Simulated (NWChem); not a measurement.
System: C3H5BO2; SMILES CB1OC=CO1

The following NWChem deck was run.

```
start job
memory heap 200 mb stack 900 mb global 1100 mb
geometry units angstroms noautosym nocenter noautoz
  C      0.002896     2.211664     0.003269
  B      0.003442     0.653926     0.013480
  O     -1.123966    -0.147856     0.009109
  C     -0.670302    -1.436555    -0.003555
  C      0.670430    -1.438878    -0.003961
  O      1.127969    -0.151123     0.008450
  H     -0.782678     2.615682     0.659050
  H      0.974671     2.619758     0.314207
  H     -0.206596     2.584663    -1.013187
  H     -1.397230    -2.245249    -0.008974
  H      1.394975    -2.249661    -0.009809
end
basis spherical
  * library def2-tzvp
end
dft
  xc pbe0
  iterations 150
  semidirect filesize 400000000
end
property
  efieldgrad
end
task dft property
```

Output (shortened):

```
             Northwest Computational Chemistry Package (NWChem) 7.3.0
             --------------------------------------------------------

                             Geometry "geometry" -> ""
                             -------------------------

 Output coordinates in angstroms (scale by  1.889725989 to convert to a.u.)

  No.       Tag          Charge          X              Y              Z
 ---- ---------------- ---------- -------------- -------------- --------------
    1 C                    6.0000     0.00289600     2.21166400     0.00326900
    2 B                    5.0000     0.00344200     0.65392600     0.01348000
    3 O                    8.0000    -1.12396600    -0.14785600     0.00910900
    4 C                    6.0000    -0.67030200    -1.43655500    -0.00355500
    5 C                    6.0000     0.67043000    -1.43887800    -0.00396100
    6 O                    8.0000     1.12796900    -0.15112300     0.00845000
    7 H                    1.0000    -0.78267800     2.61568200     0.65905000
    8 H                    1.0000     0.97467100     2.61975800     0.31420700
    9 H                    1.0000    -0.20659600     2.58466300    -1.01318700
   10 H                    1.0000    -1.39723000    -2.24524900    -0.00897400
   11 H                    1.0000     1.39497500    -2.24966100    -0.00980900

 Effective nuclear repulsion energy (a.u.)     219.2463366565

                              NWChem Property Module
                              ----------------------

  itol2e modified to match energy
  convergence criterion.

                                 NWChem DFT Module
                                 -----------------

 Summary of "ao basis" -> "ao basis" (spherical)
 ------------------------------------------------------------------------------
       Tag                 Description            Shells   Functions and Types
 ---------------- ------------------------------  ------  ---------------------
 C                         def2-tzvp                11       31   5s3p2d1f
 B                         def2-tzvp                11       31   5s3p2d1f
 O                         def2-tzvp                11       31   5s3p2d1f
 H                         def2-tzvp                 4        6   3s1p

  itol2e modified to match energy
  convergence criterion.

            General Information
            -------------------
          SCF calculation type: DFT
          Wavefunction type:  closed shell.
          No. of atoms     :    11
          No. of electrons :    44
           Alpha electrons :    22
            Beta electrons :    22
          Charge           :     0
          Spin multiplicity:     1
          Use of symmetry is: off; symmetry adaption is: off
          Maximum number of iterations: 150
          AO basis - number of functions:   216
                     number of shells:    86
          Convergence on energy requested:  1.00D-07
          Convergence on density requested:  1.00D-05
          Convergence on gradient requested:  5.00D-04

              XC Information
              --------------
                         PBE0 Method XC Functional
                     Hartree-Fock (Exact) Exchange  0.250
          PerdewBurkeErnzerhof Exchange Functional  0.750
            Perdew 1991 LDA Correlation Functional  1.000 local
           PerdewBurkeErnz. Correlation Functional  1.000 non-local

             Grid Information
             ----------------
          Grid used for XC integration:  fine
          Radial quadrature: Mura-Knowles
          Angular quadrature: Lebedev.
          Tag              B.-S. Rad. Rad. Pts. Rad. Cut. Ang. Pts.
          ---              ---------- --------- --------- ---------
          C                   0.70       70          13.0       590
          B                   0.85       70          11.0       590
          O                   0.60       70          11.0       590
          H                   0.35       60          13.0       590
          Grid pruning is: on
          Number of quadrature shells:   720
          Spatial weights used:  Erf1

      Superposition of Atomic Density Guess
      -------------------------------------

 Sum of atomic energies:        -289.61635795

      Non-variational initial energy
      ------------------------------

 Total energy =    -293.150809
 1-e energy   =    -827.291586
 2-e energy   =     314.894441
 HOMO         =      -0.246044
 LUMO         =       0.054606

------------------------------------------------------------
EAF file 0: "./job.aoints.0" size=1066926080 bytes
------------------------------------------------------------
               write      read    awrite     aread      wait
               -----      ----    ------     -----      ----
     calls:     2035         0         0         0         0
   data(b): 1.07e+09  0.00e+00  0.00e+00  0.00e+00
   time(s): 0.00e+00  0.00e+00  0.00e+00  0.00e+00  0.00e+00
rate(mb/s): 0.00e+00  0.00e+00
------------------------------------------------------------

   convergence    iter        energy       DeltaE   RMS-Dens  Diis-err
 ---------------- ----- ----------------- --------- --------- ---------
 d= 0,ls=0.0,diis     1   -292.3962351585 -5.12D+02  4.38D-03  9.03D-01
 d= 0,ls=0.0,diis     2   -292.3963213820 -8.62D-05  2.33D-03  1.01D+00
 d= 0,ls=0.0,diis     3   -292.4778345125 -8.15D-02  5.46D-04  9.05D-02
 d= 0,ls=0.0,diis     4   -292.4850928051 -7.26D-03  1.38D-04  1.85D-03
 d= 0,ls=0.0,diis     5   -292.4852719870 -1.79D-04  3.57D-05  1.80D-04
  Resetting Diis
 d= 0,ls=0.0,diis     6   -292.4852935764 -2.16D-05  6.68D-06  4.92D-06
 d= 0,ls=0.0,diis     7   -292.4852940655 -4.89D-07  4.90D-06  7.51D-07
 d= 0,ls=0.0,diis     8   -292.4852940282  3.73D-08  2.49D-06  1.11D-06

         Total DFT energy =     -292.485294028178
      One electron energy =     -832.160442701504
           Coulomb energy =      359.571681115236
    Exchange-Corr. energy =      -39.142869098437
 Nuclear repulsion energy =      219.246336656526

 Numeric. integr. density =       44.000001176772

                       DFT Final Molecular Orbital Analysis
                       ------------------------------------

[...]

          -----------------------
          Electric field gradient
          -----------------------

 1 a.u. = 0.324123 10**(16) esu/cm**3  ( or statvolts/cm**2 ) = 0.97174 10**(22) v/m**2

 ------------------------------------------------------------
   Atom      X         Y         Z
 ------------------------------------------------------------
    1 C    0.00547   4.17944   0.00618
 ------------------------------------------------------------

 Electric field gradient in molecular frame (a.u.)
         XX             YY             ZZ             XY             XZ             YZ
 ------------------------------------------------------------------------------------------
       -0.031572       0.097776      -0.066204      -0.000838      -0.000380      -0.002608

 Principal components (a.u.) and orientation
 of principal axis w.r.t. absolute frame                      Asymmetry parameter eta
 --------------------------------------------------------------------------------------
        0.097823      -0.066250      -0.031573                       0.354486

       -0.006432       0.011354       0.999915
        0.999853       0.015957       0.006250
       -0.015885       0.999808      -0.011455

 ------------------------------------------------------------
   Atom      X         Y         Z
 ------------------------------------------------------------
    2 B    0.00650   1.23574   0.02547
 ------------------------------------------------------------

 Electric field gradient in molecular frame (a.u.)
         XX             YY             ZZ             XY             XZ             YZ
 ------------------------------------------------------------------------------------------
        0.035643       0.266938      -0.302580       0.000442      -0.000104       0.000946

 Principal components (a.u.) and orientation
 of principal axis w.r.t. absolute frame                      Asymmetry parameter eta
 --------------------------------------------------------------------------------------
       -0.302582       0.266940       0.035642                       0.764415

        0.000310       0.001911       0.999998
       -0.001661       0.999997      -0.001911
        0.999999       0.001660      -0.000313

 ------------------------------------------------------------
   Atom      X         Y         Z
 ------------------------------------------------------------
    3 O   -2.12399  -0.27941   0.01721
 ------------------------------------------------------------

 Electric field gradient in molecular frame (a.u.)
         XX             YY             ZZ             XY             XZ             YZ
 ------------------------------------------------------------------------------------------
        0.787266      -1.271375       0.484109      -0.021065      -0.001645      -0.015640

 Principal components (a.u.) and orientation
 of principal axis w.r.t. absolute frame                      Asymmetry parameter eta
 --------------------------------------------------------------------------------------
       -1.271730       0.787488       0.484242                       0.238452

        0.010237       0.999936       0.004805
        0.999908      -0.010193      -0.008966
        0.008916      -0.004896       0.999948

 ------------------------------------------------------------
   Atom      X         Y         Z
 ------------------------------------------------------------
    4 C   -1.26669  -2.71470  -0.00672
 ------------------------------------------------------------

 Electric field gradient in molecular frame (a.u.)
         XX             YY             ZZ             XY             XZ             YZ
 ------------------------------------------------------------------------------------------
        0.251054      -0.219056      -0.031998       0.180180       0.001865      -0.002189

 Principal components (a.u.) and orientation
 of principal axis w.r.t. absolute frame                      Asymmetry parameter eta
 --------------------------------------------------------------------------------------
        0.312171      -0.280199      -0.031972                       0.795163

        0.947009      -0.321206       0.000534
        0.321192       0.946948      -0.011187
        0.003088       0.010766       0.999937

 ------------------------------------------------------------
   Atom      X         Y         Z
 ------------------------------------------------------------
    5 C    1.26693  -2.71909  -0.00749
 ------------------------------------------------------------

 Electric field gradient in molecular frame (a.u.)
         XX             YY             ZZ             XY             XZ             YZ
 ------------------------------------------------------------------------------------------
        0.249044      -0.219164      -0.029880      -0.181824      -0.002031      -0.002118

 Principal components (a.u.) and orientation
 of principal axis w.r.t. absolute frame                      Asymmetry parameter eta
 --------------------------------------------------------------------------------------
        0.311364      -0.281508      -0.029856                       0.808224

        0.945984       0.324215      -0.000006
       -0.324194       0.945924      -0.011180
       -0.003619       0.010578       0.999937

 ------------------------------------------------------------
   Atom      X         Y         Z
 ------------------------------------------------------------
    6 O    2.13155  -0.28558   0.01597
 ------------------------------------------------------------

 Electric field gradient in molecular frame (a.u.)
         XX             YY             ZZ             XY             XZ             YZ
 ------------------------------------------------------------------------------------------
        0.790485      -1.265393       0.474907       0.016463       0.001177      -0.015351

 Principal components (a.u.) and orientation
 of principal axis w.r.t. absolute frame                      Asymmetry parameter eta
 --------------------------------------------------------------------------------------
       -1.265660       0.790621       0.475039                       0.249341

       -0.008011       0.999963      -0.003271
        0.999929       0.007982      -0.008851
        0.008824       0.003341       0.999955

 ------------------------------------------------------------
   Atom      X         Y         Z
 ------------------------------------------------------------
    7 H   -1.47905   4.94292   1.24542
 ------------------------------------------------------------

 Electric field gradient in molecular frame (a.u.)
         XX             YY             ZZ             XY             XZ             YZ
 ------------------------------------------------------------------------------------------
       -0.077349       0.088230      -0.010881       0.113435       0.184220      -0.095602

 Principal components (a.u.) and orientation
 of principal axis w.r.t. absolute frame                      Asymmetry parameter eta
 --------------------------------------------------------------------------------------
       -0.289560       0.146574       0.142986                       0.012393

        0.713890       0.173330       0.678467
       -0.365503       0.918662       0.149893
       -0.597301      -0.354989       0.719176

 ------------------------------------------------------------
   Atom      X         Y         Z
 ------------------------------------------------------------
    8 H    1.84186   4.95062   0.59377
 ------------------------------------------------------------

 Electric field gradient in molecular frame (a.u.)
         XX             YY             ZZ             XY             XZ             YZ
 ------------------------------------------------------------------------------------------
       -0.195672       0.087048       0.108624      -0.143074      -0.108668      -0.046296

 Principal components (a.u.) and orientation
 of principal axis w.r.t. absolute frame                      Asymmetry parameter eta
 --------------------------------------------------------------------------------------
       -0.290404       0.147003       0.143402                       0.012401

        0.884565      -0.316353      -0.342733
        0.370110       0.923257       0.103030
        0.283836      -0.217986       0.933766

 ------------------------------------------------------------
   Atom      X         Y         Z
 ------------------------------------------------------------
    9 H   -0.39041   4.88430  -1.91465
 ------------------------------------------------------------

 Electric field gradient in molecular frame (a.u.)
         XX             YY             ZZ             XY             XZ             YZ
 ------------------------------------------------------------------------------------------
        0.126698       0.096555      -0.223253       0.027427      -0.075252       0.134086

 Principal components (a.u.) and orientation
 of principal axis w.r.t. absolute frame                      Asymmetry parameter eta
 --------------------------------------------------------------------------------------
       -0.287519       0.145334       0.142185                       0.010953

        0.189847       0.014784       0.981702
       -0.335668       0.940612       0.050748
        0.922651       0.339160      -0.183536

[...]
```

Level: PBE0/def2-TZVP. The geometry was optimised at PBE0/def2-SVP. NWChem prints the field gradient with the sign opposite to the second derivative of the potential.
